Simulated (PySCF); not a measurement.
## MGa for M along the halogens

PBE0 with double-zeta basis sets in PySCF, for the lowest determinant that a PBE0 search found; no spin–orbit coupling. De refers to high-spin ground-configuration atoms. A positive dipole means M(−)Ga(+).

| M | basis | state (unpaired electrons) | Re (Å) | ωe (cm⁻¹) | De (eV) | μ (D) |
| --- | --- | --- | --- | --- | --- | --- |
| F | def2-SVP | singlet (closed shell) | 1.779 | 658 | 5.93 | 1.88 |
| Cl | cc-pVDZ-PP/cc-pV(D+d)Z | singlet (closed shell) | 2.246 | 356 | 4.73 | 2.68 |
| Br | x2c-SVPall | singlet (closed shell) | 2.364 | 272 | 4.38 | 2.29 |
| I | def2-SVP | singlet (closed shell) | 2.590 | 220 | 3.80 | 2.44 |
| At | def2-SVP | singlet (closed shell) | 2.678 | 197 | 3.55 | 2.27 |

The shortest bond is that of GaF (1.779 Å), the longest that of GaAt (2.678 Å).

The rows differ in basis set, which adds steps of its own.

Down a group the atoms grow and get heavier, so bonds lengthen and wavenumbers fall; this series shows no clear exception.

Spin–orbit coupling is left out, which matters for elements this heavy, above all for dissociation energies.
